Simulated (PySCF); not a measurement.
PySCF job for Al(NMe2)(OH)(SeH) (C₂H₈AlNOSe), SMILES C[N](C)[Al]([OH])[SeH], B3LYP/def2-TZVP. Coordinates come from a ωB97X-D3(BJ)/def2-SVP optimisation. One conformer was computed; it need not be the lowest.

```python
import numpy as np
from pyscf import gto, scf, dft, lo
from pyscf.data import radii
from pyscf.prop.polarizability import rks as pol

mol = gto.M(
    atom='''
    Al   -0.64003632   -0.28709451    0.00000000
    N     0.40353638   -1.72357489   -0.00000000
    C    -0.09831965   -3.08176263   -0.00000000
    C     1.85045227   -1.65017331   -0.00000000
    H     0.23744293   -3.64778961    0.89184086
    H     0.23744293   -3.64778962   -0.89184085
    H    -1.20065236   -3.09159731    0.00000000
    H     2.28835452   -2.14020969   -0.89226080
    H     2.28835452   -2.14020970    0.89226081
    H     2.19250212   -0.60224039   -0.00000000
    O    -2.33916512   -0.35023750   -0.00000000
    H    -2.93180178   -1.10224554    0.00000000
    Se    0.33999498    1.79184035   -0.00000000
    H    -0.97522930    2.44027848    0.00000000
    ''',
    basis='def2-TZVP',
    charge=0,
    spin=0,
    symmetry=True,
    max_memory=1600,
    verbose=4,
)
mf = dft.RKS(mol, xc='b3lyp').density_fit(auxbasis='def2-universal-jkfit')
mf.grids.level = 3
mf.conv_tol = 1e-10
mf.max_cycle = 100
mf.kernel()
mf.analyze()

# [left out here: the lines that compute and print the populations, bond orders and multipoles]
```

Program output:

```
PySCF version 2.14.0

[INPUT] verbose = 4
[INPUT] num. atoms = 14
[INPUT] num. electrons = 82
[INPUT] charge = 0
[INPUT] spin (= nelec alpha-beta = 2S) = 0
[INPUT] symmetry True subgroup None
[INPUT] Mole.unit = angstrom
[INPUT] Symbol           X                Y                Z      unit          X                Y                Z       unit  Magmom
[INPUT]  1 Al    -0.640036320000  -0.287094510000   0.000000000000 AA   -1.209493354574  -0.542529995766   0.000000000000 Bohr   0.0
[INPUT]  2 N      0.403536380000  -1.723574890000   0.000000000000 AA    0.762573239498  -3.257084497277   0.000000000000 Bohr   0.0
[INPUT]  3 C     -0.098319650000  -3.081762630000   0.000000000000 AA   -0.185797211163  -5.823687351619   0.000000000000 Bohr   0.0
[INPUT]  4 C      1.850452270000  -1.650173310000   0.000000000000 AA    3.496847996880  -3.118375613967   0.000000000000 Bohr   0.0
[INPUT]  5 H      0.237442930000  -3.647789610000   0.891840860000 AA    0.448702107914  -6.893323322934   1.685334972097 Bohr   0.0
[INPUT]  6 H      0.237442930000  -3.647789620000  -0.891840850000 AA    0.448702107914  -6.893323341831  -1.685334953199 Bohr   0.0
[INPUT]  7 H     -1.200652360000  -3.091597310000   0.000000000000 AA   -2.268904131213  -5.842272203342   0.000000000000 Bohr   0.0
[INPUT]  8 H      2.288354520000  -2.140209690000  -0.892260800000 AA    4.324363318711  -4.044410163240  -1.686128543685 Bohr   0.0
[INPUT]  9 H      2.288354520000  -2.140209700000   0.892260810000 AA    4.324363318711  -4.044410182138   1.686128562583 Bohr   0.0
[INPUT] 10 H      2.192502120000  -0.602240390000   0.000000000000 AA    4.143228534328  -1.138069398251   0.000000000000 Bohr   0.0
[INPUT] 11 O     -2.339165120000  -0.350237500000   0.000000000000 AA   -4.420381436935  -0.661852953552   0.000000000000 Bohr   0.0
[INPUT] 12 H     -2.931801780000  -1.102245540000   0.000000000000 AA   -5.540302415712  -2.082942192623   0.000000000000 Bohr   0.0
[INPUT] 13 Se     0.339994980000   1.791840350000   0.000000000000 AA    0.642497395927   3.386087520445   0.000000000000 Bohr   0.0
[INPUT] 14 H     -0.975229300000   2.440278480000   0.000000000000 AA   -1.842916285651   4.611457994870   0.000000000000 Bohr   0.0

nuclear repulsion = 493.769606168111
point group symmetry = Cs
symmetry origin: [3.68727046e-09 4.60909143e-10 4.60908810e-10]
symmetry axis x: [ 1.00000000e+00 -1.04654887e-09  2.57812811e-10]
symmetry axis y: [-1.04654887e-09 -1.00000000e+00  2.26983814e-10]
symmetry axis z: [-2.57812811e-10  2.26983839e-10  1.00000000e+00]
num. orbitals of irrep A' = 173
num. orbitals of irrep A" = 84
number of shells = 105
number of NR pGTOs = 414
number of NR cGTOs = 257
basis = def2-TZVP
ecp = {}


[settings echo left out]
init E= -2854.68353123005
HOMO (A") = -0.271557242765919  LUMO (A') = -0.0777409303958302  gap/eV = 5.27401
cycle= 1 E= -2855.09303734056  delta_E= -0.41  |g|= 0.988  |ddm|= 2.85
HOMO (A") = -0.124032856661715  LUMO (A') = 0.00893941072293074  gap/eV = 3.61836
cycle= 2 E= -2854.67142731703  delta_E= 0.422  |g|= 1.74  |ddm|= 1.79
HOMO (A") = -0.218500462149574  LUMO (A') = -0.0223187936813459  gap/eV = 5.33838
cycle= 3 E= -2855.2642538715  delta_E= -0.593  |g|= 0.176  |ddm|= 1.31
HOMO (A") = -0.236704945048034  LUMO (A') = -0.0202871520005736  gap/eV = 5.88903
cycle= 4 E= -2855.26918147288  delta_E= -0.00493  |g|= 0.0862  |ddm|= 0.175
HOMO (A") = -0.224917146921152  LUMO (A') = -0.0190279650317743  gap/eV = 5.60253
cycle= 5 E= -2855.27071362765  delta_E= -0.00153  |g|= 0.0322  |ddm|= 0.0757
HOMO (A") = -0.228273044638442  LUMO (A') = -0.0189000719254157  gap/eV = 5.69733
cycle= 6 E= -2855.27090463399  delta_E= -0.000191  |g|= 0.00904  |ddm|= 0.0239
HOMO (A") = -0.227927473305519  LUMO (A') = -0.0188232598067159  gap/eV = 5.69002
cycle= 7 E= -2855.27092100417  delta_E= -1.64e-05  |g|= 0.00142  |ddm|= 0.00591
HOMO (A") = -0.227883161714505  LUMO (A') = -0.0188963922796062  gap/eV = 5.68682
cycle= 8 E= -2855.27092140088  delta_E= -3.97e-07  |g|= 0.000265  |ddm|= 0.00119
HOMO (A") = -0.227873697062341  LUMO (A') = -0.0188831358870461  gap/eV = 5.68692
cycle= 9 E= -2855.27092141559  delta_E= -1.47e-08  |g|= 8.99e-05  |ddm|= 0.000309
HOMO (A") = -0.227881747937133  LUMO (A') = -0.0188855809418351  gap/eV = 5.68708
cycle= 10 E= -2855.27092141794  delta_E= -2.35e-09  |g|= 2e-05  |ddm|= 9.42e-05
HOMO (A") = -0.227881424630077  LUMO (A') = -0.0188846786209027  gap/eV = 5.68709
cycle= 11 E= -2855.27092141805  delta_E= -1.16e-10  |g|= 4.7e-06  |ddm|= 2.06e-05
HOMO (A") = -0.227881394678583  LUMO (A') = -0.0188847932552928  gap/eV = 5.68709
cycle= 12 E= -2855.27092141806  delta_E= -7.28e-12  |g|= 1.81e-06  |ddm|= 4.44e-06
HOMO (A") = -0.227881474890655  LUMO (A') = -0.0188847240758282  gap/eV = 5.68709
Extra cycle  E= -2855.27092141806  delta_E=    0  |g|= 2.22e-06  |ddm|= 2.93e-06
converged SCF energy = -2855.27092141806
**** SCF Summaries ****
Total Energy =                       -2855.270921418061334
[...]
pop of  3 C 2s            1.02086
pop of  3 C 3s            0.00216
pop of  3 C 4s            0.00073
pop of  3 C 5s            0.00005
pop of  3 C 2px           0.90544
pop of  3 C 2py           1.12746
pop of  3 C 2pz           1.12845
pop of  3 C 3px           0.00395
pop of  3 C 3py           0.00216
pop of  3 C 3pz           0.00280
pop of  3 C 4px           0.00063
pop of  3 C 4py           0.00046
pop of  3 C 4pz           0.00031
pop of  3 C 3dxy          0.00065
pop of  3 C 3dyz          0.00091
pop of  3 C 3dz^2         0.00141
pop of  3 C 3dxz          0.00303
pop of  3 C 3dx2-y2       0.00187
pop of  3 C 4dxy          0.00027
pop of  3 C 4dyz          0.00011
pop of  3 C 4dz^2         0.00012
pop of  3 C 4dxz          0.00009
pop of  3 C 4dx2-y2       0.00017
pop of  3 C 4f-3          0.00016
pop of  3 C 4f-2          0.00012
pop of  3 C 4f-1          0.00082
pop of  3 C 4f+0          0.00001
pop of  3 C 4f+1          0.00055
pop of  3 C 4f+2          0.00001
pop of  3 C 4f+3          0.00049
pop of  4 H 1s            0.89890
pop of  4 H 2s            0.00383
pop of  4 H 3s            0.00262
pop of  4 H 2px           0.00017
pop of  4 H 2py           0.00025
pop of  4 H 2pz           0.00054
pop of  5 H 1s            0.89890
pop of  5 H 2s            0.00383
pop of  5 H 3s            0.00262
pop of  5 H 2px           0.00017
pop of  5 H 2py           0.00025
pop of  5 H 2pz           0.00054
pop of  6 H 1s            0.89312
pop of  6 H 2s            0.00368
pop of  6 H 3s            0.00227
pop of  6 H 2px           0.00073
pop of  6 H 2py           0.00010
pop of  6 H 2pz           0.00007
pop of  7 H 1s            0.89903
pop of  7 H 2s            0.00380
pop of  7 H 3s            0.00261
pop of  7 H 2px           0.00020
pop of  7 H 2py           0.00021
pop of  7 H 2pz           0.00055
pop of  8 H 1s            0.89903
pop of  8 H 2s            0.00380
pop of  8 H 3s            0.00261
pop of  8 H 2px           0.00020
pop of  8 H 2py           0.00021
pop of  8 H 2pz           0.00055
pop of  9 H 1s            0.88508
pop of  9 H 2s            0.00405
pop of  9 H 3s            0.00230
pop of  9 H 2px           0.00023
pop of  9 H 2py           0.00060
pop of  9 H 2pz           0.00007
pop of  10 O 1s           1.99994
pop of  10 O 2s           1.61571
pop of  10 O 3s           0.00190
pop of  10 O 4s           0.00069
pop of  10 O 5s           0.00007
pop of  10 O 2px          1.62368
pop of  10 O 2py          1.65303
pop of  10 O 2pz          1.86189
pop of  10 O 3px          0.00477
pop of  10 O 3py          0.00404
pop of  10 O 3pz          0.00705
pop of  10 O 4px          0.00075
pop of  10 O 4py          0.00024
pop of  10 O 4pz          0.00016
pop of  10 O 3dxy         0.00242
pop of  10 O 3dyz         0.00086
pop of  10 O 3dz^2        0.00182
pop of  10 O 3dxz         0.00060
pop of  10 O 3dx2-y2      0.00249
pop of  10 O 4dxy         0.00014
pop of  10 O 4dyz         0.00006
pop of  10 O 4dz^2        0.00020
pop of  10 O 4dxz         0.00018
pop of  10 O 4dx2-y2      0.00034
pop of  10 O 4f-3         0.00019
pop of  10 O 4f-2         0.00006
pop of  10 O 4f-1         0.00017
pop of  10 O 4f+0         0.00012
pop of  10 O 4f+1         0.00019
pop of  10 O 4f+2         0.00003
pop of  10 O 4f+3         0.00042
pop of  11 H 1s           0.63642
pop of  11 H 2s           0.00536
pop of  11 H 3s           0.00611
pop of  11 H 2px          0.00101
pop of  11 H 2py          0.00115
pop of  11 H 2pz          0.00151
pop of  12 Se 1s          1.99997
pop of  12 Se 2s          1.99962
pop of  12 Se 3s          1.99869
pop of  12 Se 4s          1.72304
pop of  12 Se 5s          0.00161
pop of  12 Se 6s          0.00159
pop of  12 Se 2px         1.99998
pop of  12 Se 2py         1.99998
pop of  12 Se 2pz         1.99999
pop of  12 Se 3px         1.99977
pop of  12 Se 3py         1.99977
pop of  12 Se 3pz         1.99982
pop of  12 Se 4px         1.32137
pop of  12 Se 4py         1.35100
pop of  12 Se 4pz         1.86025
pop of  12 Se 5px         0.00415
pop of  12 Se 5py         0.00563
pop of  12 Se 5pz         0.00166
pop of  12 Se 6px         0.00050
pop of  12 Se 6py         0.00051
pop of  12 Se 6pz         0.00024
pop of  12 Se 3dxy        1.99978
pop of  12 Se 3dyz        1.99987
pop of  12 Se 3dz^2       1.99986
pop of  12 Se 3dxz        1.99987
pop of  12 Se 3dx2-y2     1.99981
pop of  12 Se 4dxy        0.00579
pop of  12 Se 4dyz        0.00184
pop of  12 Se 4dz^2       0.00524
pop of  12 Se 4dxz        0.00312
pop of  12 Se 4dx2-y2     0.00564
pop of  12 Se 5dxy        0.00097
pop of  12 Se 5dyz        0.00031
pop of  12 Se 5dz^2       0.00029
pop of  12 Se 5dxz        0.00038
pop of  12 Se 5dx2-y2     0.00024
pop of  12 Se 6dxy        0.00004
pop of  12 Se 6dyz        0.00001
pop of  12 Se 6dz^2       0.00004
pop of  12 Se 6dxz        0.00002
pop of  12 Se 6dx2-y2     0.00001
pop of  12 Se 4f-3        0.00032
pop of  12 Se 4f-2        0.00003
pop of  12 Se 4f-1        0.00040
pop of  12 Se 4f+0        0.00054
pop of  12 Se 4f+1        0.00065
pop of  12 Se 4f+2        0.00004
pop of  12 Se 4f+3        0.00020
pop of  13 H 1s           0.90490
pop of  13 H 2s           0.00607
pop of  13 H 3s           0.00092
pop of  13 H 2px          0.00280
pop of  13 H 2py          0.00094
pop of  13 H 2pz          0.00074
 [note: PySCF takes these on meta-Lowdin orbitals]
 ** Mulliken atomic charges  **
charge of    0Al =      0.91780
charge of    1N =     -0.44208
charge of    2C =     -0.20530
charge of    3C =     -0.20613
charge of    4H =      0.09370
charge of    5H =      0.09370
charge of    6H =      0.10004
charge of    7H =      0.09359
charge of    8H =      0.09359
charge of    9H =      0.10767
charge of   10O =     -0.78422
charge of   11H =      0.34844
charge of   12Se =     -0.29444
charge of   13H =      0.08363
Dipole moment(X, Y, Z, Debye): -0.43994, -2.30008,  0.00000
Mulliken charges [ 0.4913 -0.1928 -0.2417 -0.2561  0.1058  0.1058  0.0869  0.1043  0.1043
  0.1177 -0.549   0.3047 -0.2985  0.1174] spin [0. 0. 0. 0. 0. 0. 0. 0. 0. 0. 0. 0. 0. 0.]
lowdin charges [-0.314  -0.0094 -0.3195 -0.3195  0.1074  0.1074  0.1173  0.1076  0.1076
  0.1221 -0.1247  0.1749  0.1703  0.0726] spin [0. 0. 0. 0. 0. 0. 0. 0. 0. 0. 0. 0. 0. 0.]
meta_lowdin charges [ 0.9178 -0.4421 -0.2053 -0.2061  0.0937  0.0937  0.1     0.0936  0.0936
  0.1077 -0.7842  0.3484 -0.2944  0.0836] spin [0. 0. 0. 0. 0. 0. 0. 0. 0. 0. 0. 0. 0. 0.]
IAO charges [ 1.0488 -0.5475 -0.2721 -0.2728  0.1202  0.1202  0.1266  0.12    0.12
  0.1347 -0.8297  0.3647 -0.3058  0.0728] spin [0. 0. 0. 0. 0. 0. 0. 0. 0. 0. 0. 0. 0. 0.]
bond order Al1-N2: Mayer 1.196, Wiberg (Lowdin) 1.278
bond order Al1-C3: Mayer 0.024, Wiberg (Lowdin) 0.206
bond order N2-C3: Mayer 0.972, Wiberg (Lowdin) 1.342
bond order Al1-C4: Mayer 0.032, Wiberg (Lowdin) 0.211
bond order N2-C4: Mayer 0.963, Wiberg (Lowdin) 1.337
bond order C3-C4: Mayer -0.007, Wiberg (Lowdin) 0.185
bond order C3-H5: Mayer 0.964, Wiberg (Lowdin) 0.919
bond order C3-H6: Mayer 0.964, Wiberg (Lowdin) 0.919
bond order C3-H7: Mayer 0.970, Wiberg (Lowdin) 0.902
bond order C4-H8: Mayer 0.964, Wiberg (Lowdin) 0.919
bond order C4-H9: Mayer 0.964, Wiberg (Lowdin) 0.919
bond order C4-H10: Mayer 0.967, Wiberg (Lowdin) 0.897
bond order Al1-O11: Mayer 1.173, Wiberg (Lowdin) 1.676
bond order Al1-H12: Mayer 0.027, Wiberg (Lowdin) 0.105
bond order O11-H12: Mayer 0.888, Wiberg (Lowdin) 1.029
bond order Al1-Se13: Mayer 1.176, Wiberg (Lowdin) 1.731
bond order Al1-H14: Mayer 0.017, Wiberg (Lowdin) 0.121
bond order Se13-H14: Mayer 0.949, Wiberg (Lowdin) 0.970
dipole / D [-0.4399 -2.3001  0.    ] traceless quadrupole (Buckingham) / D A [[ 1.2131  2.4195  0.    ]
 [ 2.4195  1.9929 -0.    ]
 [ 0.     -0.     -3.206 ]]
ESP charges [ 0.6282  0.0162 -0.3557 -0.7363  0.1178  0.1178  0.0944  0.194   0.194
  0.2664 -0.7586  0.4297 -0.3939  0.1859]
Isotropic polarizability 88.0331012097
Polarizability anisotropy 32.360867225
```

The calculation finished and met its thresholds.

Cost: about 2.7 core-minutes (a rough figure).
